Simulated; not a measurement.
Q: Species: Rn2+. Configuration: [Hg] 6p4. Calculated with a radial shooting solver on a logarithmic mesh with Libxc functionals: Dirac Kohn-Sham, HCTH/407, spin-unpolarised, spherical densities, finite nucleus; open shells fill j = l - 1/2 first; Fermi nuclear charge, rms radius 5.6915 fm. Some entries of the table are withheld. Estimate them.

orbital,occ.,eigenvalue (hartree),<1/r> (bohr^-1)
1s1/2,2,-3614.388,109.1
2s1/2,2,(1),27.23
2p1/2,2,-634.3187,27.20
2p3/2,4,-533.2605,21.08
3s1/2,2,-162.1817,9.968
3p1/2,2,-151.0175,(2)
3p3/2,4,-128.1468,(3)
3d3/2,4,-109.8564,8.181
3d5/2,6,-105.0585,7.835
4s1/2,2,-39.25241,4.256
4p1/2,2,-34.30960,(4)
4p3/2,4,-28.54915,(5)
4d3/2,4,-20.50391,3.406
4d5/2,6,-19.42809,3.284
4f5/2,6,-8.90486,2.982
4f7/2,8,-8.64403,2.936
5s1/2,2,-8.13551,1.825
5p1/2,2,-6.33652,1.710
5p3/2,4,-5.12622,1.506
5d3/2,4,-2.53434,1.257
5d5/2,6,-2.36906,1.212
6s1/2,2,-1.48191,0.7235
6p1/2,2,-1.03267,0.6235
6p3/2,2,-0.86999,0.5492

A: 
(1) 2s1/2 eigenvalue (hartree): -658.6850
(2) 3p1/2 <1/r> (bohr^-1): 9.885
(3) 3p3/2 <1/r> (bohr^-1): 8.276
(4) 4p1/2 <1/r> (bohr^-1): 4.150
(5) 4p3/2 <1/r> (bohr^-1): 3.593

Cost: the run behind this took 0.24 s of wall time on one thread of Arm Neoverse N1. The host was shared with other jobs.
